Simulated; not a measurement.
Species: Mt. Configuration: [Rn] 5f14 6d7 7s1 7p1 (a chosen configuration; the ground configuration is not known). Method: scalar-relativistic Kohn-Sham, XLYP, spin-polarised, spherical densities, point nucleus; open shells are filled with parallel spins first (spin-orbit coupling, left out, can overturn this in heavy ions); computed with a radial shooting solver on a logarithmic mesh with Libxc functionals.

Local quantities along the radius. ELF = 1/(1 + alpha^2) is the electron localisation function; alpha = (tau - tau_W)/tau_unif compares the Pauli kinetic energy density with that of the uniform gas (summed over spins); r v_xc is r times the local exchange-correlation potential of spin up (hartree bohr); -r V(r) is the screened charge that the Kohn-Sham potential of spin up presents (atomic units); s = |grad rho|/(2 (3 pi^2)^(1/3) rho^(4/3)) is the reduced gradient. tau is taken from the large components.

| r (bohr) | ELF | alpha | r v_xc | -r V(r) | s |
|---|---|---|---|---|---|
| 0.0006412 | 1.000 | 0.01255 | -0.1780 | 108.5 | 1.216 |
| 0.0007585 | 1.000 | 0.01414 | -0.1903 | 108.4 | 1.115 |
| 0.0008901 | 1.000 | 0.01597 | -0.2036 | 108.3 | 1.033 |
| 0.001053 | 1.000 | 0.01834 | -0.2193 | 108.1 | 0.9590 |
| 0.001236 | 1.000 | 0.02116 | -0.2359 | 108.0 | 0.8998 |
| 0.001462 | 0.999 | 0.02492 | -0.2554 | 107.8 | 0.8482 |
| 0.001729 | 0.999 | 0.02984 | -0.2766 | 107.5 | 0.8067 |
| 0.002029 | 0.999 | 0.03604 | -0.2985 | 107.2 | 0.7761 |
| 0.0024 | 0.998 | 0.04490 | -0.3230 | 106.9 | 0.7529 |
| 0.002817 | 0.997 | 0.05666 | -0.3473 | 106.6 | 0.7390 |
| 0.003332 | 0.995 | 0.07436 | -0.3735 | 106.1 | 0.7329 |
| 0.00391 | 0.990 | 0.09921 | -0.3983 | 105.7 | 0.7349 |
| 0.004625 | 0.981 | 0.1389 | -0.4235 | 105.1 | 0.7446 |
| 0.005471 | 0.961 | 0.2016 | -0.4467 | 104.4 | 0.7607 |
| 0.006421 | 0.919 | 0.2967 | -0.4663 | 103.7 | 0.7785 |
| 0.007595 | 0.828 | 0.4556 | -0.4835 | 102.8 | 0.7923 |
| 0.008913 | 0.680 | 0.6854 | -0.4970 | 101.8 | 0.7872 |
| 0.01054 | 0.497 | 1.006 | -0.5092 | 100.7 | 0.7415 |
| 0.01237 | 0.371 | 1.301 | -0.5219 | 99.44 | 0.6435 |
| 0.01464 | 0.333 | 1.417 | -0.5443 | 97.97 | 0.4971 |
| 0.01731 | 0.392 | 1.247 | -0.5915 | 96.30 | 0.3622 |
| 0.02032 | 0.520 | 0.9611 | -0.6632 | 94.53 | 0.2933 |
| 0.02404 | 0.662 | 0.7147 | -0.7467 | 92.45 | 0.2900 |
| 0.02821 | 0.741 | 0.5907 | -0.8155 | 90.22 | 0.3318 |
| 0.03337 | 0.748 | 0.5812 | -0.8658 | 87.62 | 0.3986 |
| 0.03916 | 0.668 | 0.7052 | -0.8887 | 84.88 | 0.4598 |
| 0.04632 | 0.497 | 1.006 | -0.8916 | 81.71 | 0.4766 |
| 0.05479 | 0.360 | 1.334 | -0.8950 | 78.25 | 0.3895 |
| 0.0643 | 0.377 | 1.285 | -0.9497 | 74.69 | 0.2523 |
| 0.07606 | 0.535 | 0.9314 | -1.080 | 70.72 | 0.1931 |
| 0.08926 | 0.671 | 0.6996 | -1.194 | 66.66 | 0.2423 |
| 0.1056 | 0.682 | 0.6825 | -1.245 | 62.15 | 0.3443 |
| 0.1239 | 0.540 | 0.9232 | -1.224 | 57.66 | 0.4200 |
| 0.1466 | 0.353 | 1.355 | -1.182 | 52.78 | 0.3595 |
| 0.1734 | 0.389 | 1.253 | -1.252 | 47.84 | 0.1922 |
| 0.2035 | 0.591 | 0.8324 | -1.425 | 43.15 | 0.1725 |
| 0.2407 | 0.704 | 0.6485 | -1.521 | 38.26 | 0.2873 |
| 0.2825 | 0.642 | 0.7467 | -1.476 | 33.76 | 0.4377 |
| 0.3341 | 0.404 | 1.215 | -1.336 | 29.26 | 0.5233 |
| 0.3921 | 0.293 | 1.552 | -1.250 | 25.18 | 0.3600 |
| 0.4638 | 0.483 | 1.034 | -1.380 | 21.22 | 0.2045 |
| 0.5487 | 0.642 | 0.7465 | -1.498 | 17.48 | 0.2683 |
| 0.6439 | 0.615 | 0.7912 | -1.492 | 14.21 | 0.3797 |
| 0.7617 | 0.510 | 0.9806 | -1.416 | 11.23 | 0.4634 |
| 0.8939 | 0.450 | 1.105 | -1.344 | 8.872 | 0.4880 |
| 1.057 | 0.477 | 1.048 | -1.302 | 6.863 | 0.5009 |
| 1.241 | 0.522 | 0.9560 | -1.270 | 5.331 | 0.5504 |
| 1.468 | 0.518 | 0.9650 | -1.220 | 4.058 | 0.6352 |
| 1.736 | 0.467 | 1.068 | -1.156 | 3.082 | 0.7239 |
| 2.038 | 0.422 | 1.170 | -1.090 | 2.380 | 0.8065 |
| 2.41 | 0.394 | 1.241 | -1.011 | 1.827 | 0.9190 |
| 2.829 | 0.364 | 1.322 | -0.9211 | 1.428 | 1.080 |
| 3.346 | 0.309 | 1.495 | -0.8180 | 1.113 | 1.313 |
| 3.927 | 0.244 | 1.761 | -0.7218 | 0.8897 | 1.582 |
| 4.645 | 0.188 | 2.077 | -0.6273 | 0.7150 | 1.913 |
| 5.495 | 0.154 | 2.347 | -0.5367 | 0.5788 | 2.359 |
| 6.448 | 0.124 | 2.657 | -0.4547 | 0.4736 | 3.027 |
| 7.628 | 0.081 | 3.371 | -0.3842 | 0.3914 | 4.200 |
| 8.951 | 0.039 | 4.989 | -0.3560 | 0.3583 | 6.131 |
| 10.59 | 0.012 | 9.208 | -0.3448 | 0.3454 | 10.13 |
| 12.43 | 0.002 | 20.65 | -0.2138 | 0.2139 | 18.31 |
| 14.7 | 0.000 | 61.12 | -0.1274 | 0.1274 | 37.12 |

On this mesh the ELF has minima near r = 0.015, 0.055, 0.15, 0.39, 0.89 bohr, which separate the shells, and maxima near 0.033 (0.75), 0.11 (0.68), 0.24 (0.70), 0.55 (0.64), 1.2 (0.52).

Self-consistent cycle (total energy in hartree, residual of the potential): 1: -43704.35605, 2e+01; 2: -43708.88620, 1e+01; 3: -43706.60177, 2e+00; 4: -43705.61180, 2e-01; 5: -43705.63485, 2e-02; 6: -43705.64076, 1e-02; 7: -43705.64058, 6e-03; 8: -43705.64053, 5e-04; 9: -43705.64056, 3e-04; 10: -43705.64056, 5e-05; 11: -43705.64056, 2e-05; 12: -43705.64056, 2e-07; 13: -43705.64056, 7e-08; 14: -43705.64056, 1e-09.

The calculation behind this took 0.45 s (wall time) on one thread of AMD EPYC 7R43. The host was shared with other jobs, which can slow a run.
